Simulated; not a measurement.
Rg, 111 electrons, occupied as [Rn] 5f14 6d10 7s1 (a chosen configuration; the ground configuration is not known). Method: Dirac Kohn-Sham, B86b exchange with PBE correlation, spin-unpolarised, spherical densities, finite nucleus; Fermi nuclear charge, rms radius 6.05 fm (estimated from 0.836 A^(1/3) + 0.57 fm); computed with a radial shooting solver on a logarithmic mesh with Libxc functionals.

Spin-orbit splittings of the eigenvalues, e(l+1/2) - e(l-1/2), with zeta = 2 splitting/(2l+1) and mean radii in bohr:

[
 {"shell": "2p", "occ.": "6", "splitting (eV)": "10300", "zeta (eV)": "6867", "<r> j=l-1/2": "0.03187", "<r> j=l+1/2": "0.04508"},
 {"shell": "3p", "occ.": "6", "splitting (eV)": "2484", "zeta (eV)": "1656", "<r> j=l-1/2": "0.1003", "<r> j=l+1/2": "0.1239"},
 {"shell": "3d", "occ.": "10", "splitting (eV)": "429.5", "zeta (eV)": "171.8", "<r> j=l-1/2": "0.1056", "<r> j=l+1/2": "0.1120"},
 {"shell": "4p", "occ.": "6", "splitting (eV)": "704.6", "zeta (eV)": "469.7", "<r> j=l-1/2": "0.2284", "<r> j=l+1/2": "0.2715"},
 {"shell": "4d", "occ.": "10", "splitting (eV)": "115.0", "zeta (eV)": "45.98", "<r> j=l-1/2": "0.2630", "<r> j=l+1/2": "0.2745"},
 {"shell": "4f", "occ.": "14", "splitting (eV)": "33.67", "zeta (eV)": "9.621", "<r> j=l-1/2": "0.2539", "<r> j=l+1/2": "0.2593"},
 {"shell": "5p", "occ.": "6", "splitting (eV)": "199.7", "zeta (eV)": "133.1", "<r> j=l-1/2": "0.4700", "<r> j=l+1/2": "0.5552"},
 {"shell": "5d", "occ.": "10", "splitting (eV)": "28.44", "zeta (eV)": "11.38", "<r> j=l-1/2": "0.5888", "<r> j=l+1/2": "0.6146"},
 {"shell": "5f", "occ.": "14", "splitting (eV)": "5.823", "zeta (eV)": "1.664", "<r> j=l-1/2": "0.7232", "<r> j=l+1/2": "0.7411"},
 {"shell": "6p", "occ.": "6", "splitting (eV)": "39.91", "zeta (eV)": "26.61", "<r> j=l-1/2": "1.023", "<r> j=l+1/2": "1.266"},
 {"shell": "6d", "occ.": "10", "splitting (eV)": "2.722", "zeta (eV)": "1.089", "<r> j=l-1/2": "1.761", "<r> j=l+1/2": "1.944"}
]

Run time: the calculation behind this took 0.18 s (wall time) on one thread of Intel Xeon 6975P-C. The host was shared, so the time is rough.
